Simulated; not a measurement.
Reactions of C2H4NSb, SMILES `C=C=[N][SbH2]`.

Isolated molecules relaxed with PBE0-D4/def2-TZVP; ΔE leaves out vibrations. CBS: MP2 limit from def2 TZ/QZ plus the TZ coupled-cluster correction, frozen cores. This one scheme is used for every species. DFT in def2-TZVPP. def2 core potentials past Kr. For Ge, Sb outer-core shells are correlated without core-valence functions, which leaves a few kJ/mol of doubt a bond. Scalar relativity is left out up to krypton. Each species was taken in one conformer, which may not be the lowest.

| reaction | CCSD(T)/CBS(def2) (kcal/mol) |
| --- | --- |
| `C=C=[N][SbH2]` + `N[SiH](O)Cl` → `N[Si](O)(Cl)[SbH2]` + `C=C=N` | -5.9 |
| `C=C=[N][SbH2]` + CH₃SH → `C[S][SbH2]` + `C=C=N` | ? |
| `C=C=[N][SbH2]` + `BCO[SiH3]` → `[SiH3][O][SbH2]` + `BCN=C=C` | -8.7 |
| `C=C=[N][SbH2]` + dimethylamine → `C[N](C)[SbH2]` + `C=C=N` | 8.0 |
| `C=C=[N][SbH2]` + `B[SiH2]CS` → `SC[SiH2][SbH2]` + `BN=C=C` | -43.9 |
| `C=C=[N][SbH2]` + `C#C[SiH2]CO` → `OC[SiH2][SbH2]` + `C#CN=C=C` | 17.9 |
| `C=C=[N][SbH2]` + `C[Si](N)(O)Cl` → `N[Si](O)(Cl)[SbH2]` + `C=C=NC` | ? |
| `C=C=[N][SbH2]` + `BNCC` → `CC[NH][SbH2]` + `BN=C=C` | 13.1 |
| `C=C=[N][SbH2]` + `N=[C](Cl)[GeH3]` → `[GeH3][SbH2]` + `C=C=NC(=N)Cl` | -5.3 |
| `C=C=[N][SbH2]` + `N=[C](Cl)[AlH][F]` → `[F][AlH][SbH2]` + `C=C=NC(=N)Cl` | ? |

Fill in the missing values. (Estimate.)

The calculation gave: `C=C=[N][SbH2]` + CH₃SH → `C[S][SbH2]` + `C=C=N`: -8.9 kcal/mol; `C=C=[N][SbH2]` + `C[Si](N)(O)Cl` → `N[Si](O)(Cl)[SbH2]` + `C=C=NC`: +12.1 kcal/mol; `C=C=[N][SbH2]` + `N=[C](Cl)[AlH][F]` → `[F][AlH][SbH2]` + `C=C=NC(=N)Cl`: -1.6 kcal/mol.

Largest T1 diagnostic: 0.017, for `BN=C=C`.

Wall-clock times of runs on species here (6 to 12 atoms): PBE0-D4/def2-TZVPP single point (26 runs), 0.35 to 6 s each; PBE0-D4/def2-TZVP relaxation (26 runs), 2.7 s to 1.7 min each; CCSD(T)/def2-TZVPP single point (26 runs), 1.4 s to 10 min each; PBE0-D4/def2-TZVP vibrational analysis (23 runs), 7.5 s to 3.8 min each. They ran on 2 to 4 threads of various AMD EPYC, Arm Neoverse and Intel Xeon processors (where recorded). Some hosts were shared, and the program was a development build.
